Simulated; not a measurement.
Calculated with an electronic-structure code (gas phase, PBE0-D4/def2-TZVP geometries, no zero-point term in ΔE). CBS: MP2 limit from def2 TZ/QZ plus the TZ coupled-cluster correction, frozen cores. This one scheme is used for every species. Functionals use def2-TZVPP. One conformer a species, not always the lowest.

`CB[CH2][AlH2]` + `C=N` → `C=NBC` + `[CH3][AlH2]`  (ligand exchange at a B–C bond)

| level | ΔE (kcal/mol) |
| --- | --- |
| BHLYP-D4 | -18.8 |
| revPBE | -20.5 |

Task: What does CCSD(T)/CBS give? (Estimate.)

Result: the program gave: -16.7 kcal/mol. The listed levels differ from it by -2.1, -3.8 kcal/mol.

Largest T1 diagnostic among the species: 0.014.

From r2SCAN to r2SCAN0 (25 % exact exchange), in def2-TZVPP and without D4, ΔE moves by +1.1 kcal/mol. The D4 term adds +1.0 kcal/mol with B3LYP and +0.5 kcal/mol with PBE0; it sums over pairs of atoms, weighted by their polarisabilities, and B3LYP, whose exchange is more repulsive, gets the larger term. At CCSD(T), def2-SVP lies −3.3 kcal/mol from the extrapolated value and def2-TZVPP +0.1 kcal/mol.

B3LYP here is the variant with VWN-RPA as its local correlation; programs differ in this.

CCSD(T)/CBS has its own doubt, a few kJ/mol and more with outer-core shells, so smaller differences from it don't rank the levels.

Wall times of runs on species here (5 to 12 atoms): CCSD(T)/def2-SVP single point (4 runs), 0.55 to 3.9 s each; PBE0-D4/def2-TZVP vibrational analysis (4 runs), 11 s to 2.7 min each. They ran on 2 threads of AMD EPYC 7B13 or Intel Xeon 6975P-C (where recorded). Some hosts were shared, so the times are rough. The program was a development build.
